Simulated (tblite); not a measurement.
Compound: C₇H₆O₂.
Atom-mapped SMILES: `[O:1]=[c:2]1[cH:3][cH:4][cH:5][c:6]([OH:7])[cH:8][cH:9]1` (hydrogens: H10 on C3; H11 on C4; H12 on C5; H13 on O7; H14 on C8; H15 on C9)

Computed with GFN2-xTB (tblite), gas phase: L-BFGS steps from a force-field or distance-geometry start until the largest atomic force falls under 0.01 eV/Å.

The end geometry, which sets the zero of energy:
```
atom  x, y, z in Å
O1     -2.9495    0.8140    0.5316
C2     -1.8089    0.4272    0.2982
C3     -1.5871   -0.9094   -0.2268
C4     -0.4442   -1.5559   -0.5602
C5      0.8985   -1.1281   -0.4997
C6      1.3919    0.0758   -0.0788
O7      2.7417    0.2031   -0.1320
C8      0.6412    1.1910    0.4022
C9     -0.6899    1.3346    0.5578
H10    -2.5184   -1.4474   -0.3599
H11    -0.5629   -2.5657   -0.9354
H12     1.6481   -1.8365   -0.8262
H13     3.0213    1.0731    0.1805
H14     1.2521    2.0471    0.6810
H15    -1.0384    2.2852    0.9458
```

Problem. These geometries come from the run, each turned onto the end geometry. Order them by energy, lowest first.
A.
```
atom  x, y, z in Å
O1     -2.9468    0.8157    0.5320
C2     -1.8067    0.4259    0.2960
C3     -1.5876   -0.9156   -0.2276
C4     -0.4443   -1.5650   -0.5636
C5      0.8945   -1.1244   -0.4982
C6      1.3853    0.0786   -0.0788
O7      2.7331    0.1937   -0.1376
C8      0.6483    1.2035    0.4057
C9     -0.6845    1.3358    0.5587
H10    -2.5260   -1.4438   -0.3568
H11    -0.5547   -2.5725   -0.9405
H12     1.6524   -1.8209   -0.8184
H13     3.0231    1.0582    0.1774
H14     1.2590    2.0584    0.6849
H15    -1.0494    2.2804    0.9449
```
B.
```
atom  x, y, z in Å
O1     -2.9521    0.8170    0.5322
C2     -1.8101    0.4256    0.2981
C3     -1.5889   -0.9178   -0.2300
C4     -0.4476   -1.5712   -0.5646
C5      0.8905   -1.1236   -0.4986
C6      1.3810    0.0813   -0.0767
O7      2.7292    0.1911   -0.1390
C8      0.6522    1.2127    0.4087
C9     -0.6824    1.3373    0.5583
H10    -2.5251   -1.4501   -0.3586
H11    -0.5481   -2.5813   -0.9448
H12     1.6500   -1.8199   -0.8172
H13     3.0198    1.0563    0.1772
H14     1.2703    2.0679    0.6878
H15    -1.0431    2.2825    0.9453
```
C.
```
atom  x, y, z in Å
O1     -2.9260    0.8040    0.5246
C2     -1.7911    0.4175    0.2950
C3     -1.6021   -0.9317   -0.2363
C4     -0.4632   -1.5788   -0.5684
C5      0.8562   -1.1061   -0.4881
C6      1.3604    0.0971   -0.0683
O7      2.7182    0.1848   -0.1428
C8      0.6509    1.2287    0.4160
C9     -0.6840    1.3557    0.5642
H10    -2.5194   -1.4964   -0.3747
H11    -0.5237   -2.6040   -0.9554
H12     1.6225   -1.8085   -0.8099
H13     3.0069    1.0485    0.1762
H14     1.2973    2.0799    0.6900
H15    -1.0073    2.3172    0.9561
```
D.
```
atom  x, y, z in Å
O1     -2.9466    0.8132    0.5292
C2     -1.8048    0.4215    0.2992
C3     -1.5966   -0.9225   -0.2340
C4     -0.4569   -1.5776   -0.5658
C5      0.8716   -1.1164   -0.4951
C6      1.3693    0.0909   -0.0709
O7      2.7248    0.1875   -0.1415
C8      0.6533    1.2263    0.4139
C9     -0.6845    1.3446    0.5597
H10    -2.5208   -1.4728   -0.3662
H11    -0.5334   -2.5998   -0.9534
H12     1.6399   -1.8171   -0.8145
H13     3.0118    1.0511    0.1765
H14     1.2917    2.0820    0.6916
H15    -1.0233    2.2971    0.9497
```
E.
```
atom  x, y, z in Å
O1     -2.8762    0.7808    0.5158
C2     -1.7543    0.4142    0.2780
C3     -1.5922   -0.9953   -0.2534
C4     -0.4384   -1.5597   -0.5731
C5      0.7988   -1.0683   -0.4611
C6      1.2972    0.1079   -0.0625
O7      2.7040    0.1802   -0.1445
C8      0.6659    1.1987    0.4065
C9     -0.6428    1.4003    0.5829
H10    -2.5249   -1.5525   -0.3952
H11    -0.5100   -2.5896   -0.9493
H12     1.5656   -1.7779   -0.7951
H13     3.0012    1.0480    0.1771
H14     1.2798    2.0494    0.6783
H15    -0.9781    2.3718    0.9738
```

Solution. A (0.005 eV), B (0.012 eV), D (0.038 eV), C (0.067 eV), E (0.660 eV).

In the order of the answer:

```tsv
step	E above end (eV)	largest force (eV/Å)	rms force component (eV/Å)	rms distance from end (Å)	rms bond change (Å)	bond most changed (Å)
8	0.005	0.23	0.075	0.011	0.002	C2–C9 +0.005
7	0.012	0.35	0.101	0.016	0.004	C2–C9 +0.009
5	0.038	0.54	0.144	0.029	0.007	C8–H14 +0.015
4	0.067	0.59	0.207	0.040	0.008	C8–H14 +0.015
0	0.660	4.00	1.240	0.079	0.041	C6–C8 -0.083
```

What follows is the cost of the whole relaxation. Time: 0.1 s wall. Hardware: Arm Neoverse V2, one thread (shared host).
